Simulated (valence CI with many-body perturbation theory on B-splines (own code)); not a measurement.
# Ts LXVIII in brief

Calculated by relativistic CI+MBPT: four valence electrons over a frozen Dirac-Fock core [Kr] 4d10, a basis of 7 s, 7 p, 7 d, 7 f, 4 g, 2 h functions for each j, with the one-electron correlation potential Σ1 (screened to all orders), the two-electron term Σ2, the three-electron term Σ3, Breit, model QED; selected single and double excitations, second order for the rest, scaled by the run's own slope (own B-spline code, finite nucleus).

No measured spectrum was set against this ion. As an estimate, large intervals hold to a few tenths of a per cent, small ones and those within an open d or f shell to about a per cent. The list stops below the first excitations out of the core. The start configuration was taken from a lighter ion of the sequence.

Levels are named by their leading jj configuration (3d3/2^4 stands for four electrons in 3d with j = 3/2), which in mixed levels can hold well under half, so a name can repeat and another be missing.

Rates and lifetimes use the calculated energies. Strong lines usually hold to 10 to 20 %, long lifetimes can be off by a factor of two.

Q: What is the ground level?

A: (4f5/2^4) J=4, composition 41 % 4f4 3H + 30 % 4f4 5I + 12 % 4f4 1G, g = 0.804.

Q: Name the longest-lived excited levels whose lifetime is computed, and their main decay.

A: (4f5/2^4) J=2 at 7.80 eV lives 20.8 s, mostly by E2 to (4f5/2^4) J=4; (4f5/2^3 4f7/2) J=8 at 58.93 eV lives 4.09 s, mostly by M1 to (4f5/2^3 4f7/2) J=7; (4f5/2^3 4f7/2) J=7 at 58.51 eV lives 700 ms, mostly by M1 to (4f5/2^3 4f7/2) J=6.

Q: How well does LS coupling describe the low levels?

A: Among the lowest 20 levels the leading LS term, summed over configurations, holds 39 % on average. For single configurations the figures are 39 % in LS and 98 % in jj coupling. Terms mix most in the J = 5 level at 65.85 eV, where the leading one holds 25 %.

Q: What is the ionisation energy?

A: 4670.8 eV.

Time and hardware: the calculation behind this needed 84 s on one thread of Intel Xeon at 2.3 GHz. The host was shared with other jobs, which can slow a run.
